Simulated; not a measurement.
Q: All-electron atom: the americium ion Am34+ in [Kr] 4d10 4f14 5s1. Calculated with a radial shooting solver on a logarithmic mesh with Libxc functionals: non-relativistic Kohn-Sham, LB94 model potential, spin-polarised, spherical densities, point nucleus; open shells are filled with parallel spins first (spin-orbit coupling, left out, can overturn this in heavy ions); relativity is left out, which matters for an element this heavy. Some entries of the table are withheld. Estimate them.

| orbital | occ. | eigenvalue (eV) | r(max) (bohr) |
|---|---|---|---|
| 1s up | 1 | -108699.5 | 0.01057 |
| 1s down | 1 | -108699.0 | 0.01057 |
| 2s up | 1 | -19863.12 | 0.05708 |
| 2s down | 1 | -19862.84 | 0.05708 |
| 2p up | 3 | -19284.59 | 0.04414 |
| 2p down | 3 | -19284.37 | 0.04414 |
| 3s up | 1 | -5825.840 | 0.1538 |
| 3s down | 1 | -5825.588 | 0.1538 |
| 3p up | 3 | -5538.872 | 0.1439 |
| 3p down | 3 | -5538.648 | 0.1439 |
| 3d up | 5 | -5002.060 | 0.1119 |
| 3d down | 5 | -5001.860 | 0.1119 |
| 4s down | 1 | -2222.136 | 0.3327 |
| 4s up | 1 | -2222.000 | 0.3326 |
| 4p down | 3 | -2087.110 | 0.3287 |
| 4p up | 3 | -2086.934 | 0.3286 |
| 4d down | 5 | -1835.162 | 0.3148 |
| 4d up | 5 | -1834.946 | 0.3147 |
| 4f down | 7 | -1486.211 | 0.2622 |
| 4f up | 7 | -1486.027 | 0.2622 |
| 5s down | 0 | (1) | 0.6361 |
| 5s up | 1 | (2) | 0.6359 |

A: 
(1) 5s down eigenvalue (eV): -1160.335
(2) 5s up eigenvalue (eV): -1157.190

The run behind this took 0.19 s on one thread (processor not recorded).
